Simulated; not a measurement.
`N#C[SiH](Cl)[SiH2]F` + HCl → `F[SiH2][SiH](Cl)Cl` + `C#N` at 500 K and 1 bar (ligand exchange at the Si–C bond).

Computed with an electronic-structure code on PBE0-D4/def2-TZVP structures; ΔE is electronic, products minus reactants. CCSD(T)/CBS is the MP2 limit (def2-TZVPP, def2-QZVPP) plus CCSD(T) − MP2 in def2-TZVPP, frozen cores. This one scheme is used for every species. Each species was taken in one conformer, which may not be the lowest.

| species | CCSD(T)/CBS energy (Eh) | H − E (kJ/mol) | S (J/(mol·K)) |
| --- | --- | --- | --- |
| `N#C[SiH](Cl)[SiH2]F` | -1232.38364 | 156.4 | 464.7 |
| HCl | -460.38127 | 32.5 | 201.9 |
| `F[SiH2][SiH](Cl)Cl` | -1599.46845 | 133.3 | 442.0 |
| `C#N` | -93.32098 | 60.1 | 220.8 |

H − E and S are ideal-gas, rigid-rotor, harmonic terms from PBE0-D4/def2-TZVP, for one conformer and one mirror image of each species. 1 Eh = 2625.50 kJ/mol, R = 8.31446 J/(mol·K).

Problem. By hand: ΔE, ΔH, ΔS and ΔG.

Solution. ΔE = (-1599.46845) + (-93.32098) − (-1232.38364) − (-460.38127) = -0.02452 Eh = -64.4 kJ/mol. Δ(H − E) = 133.3 + 60.1 − 156.4 − 32.5 = 4.5, so ΔH = -59.9 kJ/mol. ΔS = 442.0 + 220.8 − 464.7 − 201.9 = -3.8 J/(mol·K). ΔG = -59.9 − 500 × (-3.8)/1000 = -58.0 kJ/mol.

Problem. By hand: the equilibrium constant, and the temperature at which ΔG would vanish if ΔH and ΔS stayed fixed.

Solution. log₁₀ K = −ΔG/(RT ln 10) = 6.1. ΔG = 0 at ΔH/ΔS = 15763 K, far beyond where these terms or the molecules hold.

The number of gas molecules stays the same, so ΔS is small and ΔH decides. A doubt of 5 kJ/mol in ΔE shifts log₁₀ K by 0.5 here. Other conformers and mirror images would add mixing entropy, several J/(mol·K) or more a flexible species. Modes under 60 cm⁻¹, often nearly free rotors, make the harmonic entropy too high. These are equilibria of isolated gas molecules and say nothing of rates. Largest T1 diagnostic: 0.014 (customary marks: 0.02 for closed shells, 0.045 for open ones).

Wall-clock times of runs on species here (2 to 9 atoms): PBE0-D4/def2-TZVPP single point (4 runs), 0.2 to 4.2 s each on 2 to 4 threads; PBE0-D4/def2-TZVP relaxation (4 runs), 0.65 to 37 s each on 2 to 4 threads; MP2/def2-QZVPP single point (2 runs), 13 to 35 s each on 4 threads; PBE0-D4/def2-TZVP vibrational analysis (4 runs), 1.5 s to 2.9 min each on 2 to 4 threads. The processor was Intel Xeon at 2.6 GHz (where recorded). Some hosts were shared, and the program was a development build.
